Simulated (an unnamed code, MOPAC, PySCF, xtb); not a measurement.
Lewis adduct: BGeH5 (SMILES [BH2][GeH3]) (first 7 atoms) with H2O (SMILES O); geometry from B3LYP-D3(BJ)/def2-TZVP.
(charge 0, multiplicity 1):
```xyz
10

B      1.223     0.288     0.802
Ge    -0.619    -0.018    -0.129
H      2.033    -0.566     0.588
H      1.627     1.413     0.764
H     -0.564     0.027    -1.670
H     -1.246    -1.397     0.237
H     -1.707     1.010     0.294
O      0.941     0.081     2.477
H      0.570    -0.796     2.652
H      0.306     0.736     2.798
```

| level | interaction energy (kcal/mol) | minus MP2/CBS(aug-cc-pVDZ, aug-cc-pVTZ) + ΔCCSD(T)/aug-cc-pVDZ | cost |
|---|---|---|---|
| PM6 | -33.41 | -8.84 | - |
| GFN2-xTB | -23.71 | 0.86 | - |
| HF/3-21G (no counterpoise) | -35.89 | -11.32 | - |
| HF/6-31G* (no counterpoise) | -20.17 | 4.40 | - |
| HF/aug-cc-pVTZ | -16.42 | 8.15 | - |
| BLYP/def2-TZVPPD | -20.55 | 4.02 | ×1 |
| BLYP-D4/def2-TZVPPD | -23.44 | 1.14 | ×1 |
| revPBE-D4/def2-TZVPPD | -25.77 | -1.20 | ×1 |
| r2SCAN-D4/def2-TZVPPD | -28.04 | -3.47 | ×2 |
| B97M-V/def2-TZVPPD | -26.02 | -1.44 | ×3 |
| B3LYP/6-31G* | -24.24 | 0.33 | - |
| B3LYP/def2-TZVPPD | -22.42 | 2.16 | ×1 |
| PBE0/def2-TZVPPD | -26.90 | -2.33 | ×1 |
| PBE0-D3(BJ)/def2-TZVPPD | -28.12 | -3.55 | ×1 |
| BHLYP/def2-TZVPPD | -23.22 | 1.35 | ×1 |
| BHLYP-D3(BJ)/def2-TZVPPD | -25.06 | -0.49 | ×1 |
| B2PLYP/def2-TZVPPD | -23.44 | 1.13 | ×3 |
| MP2/6-31G* | -23.37 | 1.20 | - |
| SCS-MP2/aug-cc-pVTZ | -22.68 | 1.89 | - |
| MP2/CBS(aug-cc-pVDZ, aug-cc-pVTZ) + ΔCCSD(T)/aug-cc-pVDZ | -24.57 | 0.00 | ×7 |

 The comparison column counts from a level with limits of its own.

The rows run from -35.89 (HF/3-21G (no counterpoise)) to -16.42 kcal/mol (HF/aug-cc-pVTZ). The dispersion term adds -2.89 in BLYP-D4, -1.22 in PBE0-D3(BJ), -1.84 in BHLYP-D3(BJ). The 6 functionals in def2-TZVPPD without D3 or D4 span 6.35, from PBE0 to BLYP.

Monomers are frozen at their geometry in the pair; levels with a basis set take the counterpoise correction. Rows marked so take none.

Cores are frozen in the correlated methods. Filled d and f shells under p-block atoms count as core. CBS: X⁻³ extrapolation of the correlation energy, Hartree–Fock from the larger set. Rows in 3-21G, 6-31G* carry no dispersion term and start afresh at each structure (6-31G* with six Cartesian d functions); the Pople sets are all-electron and without relativity. MP2/6-31G* freezes PySCF's default core, which leaves 3d correlated. The state reached by PM6 isn't checked.

Codes used: the unnamed code with Gaussian orbitals; MOPAC for PM6 (differences of heats of formation); PySCF for 3-21G rows, 6-31G* rows, the dispersion terms; xtb for the GFN methods.

Costs are rough ratios of core time to PBE/def2-TZVPPD (about 15 s over the structures, on one shared machine); a dash marks a level with no comparable run of its own.
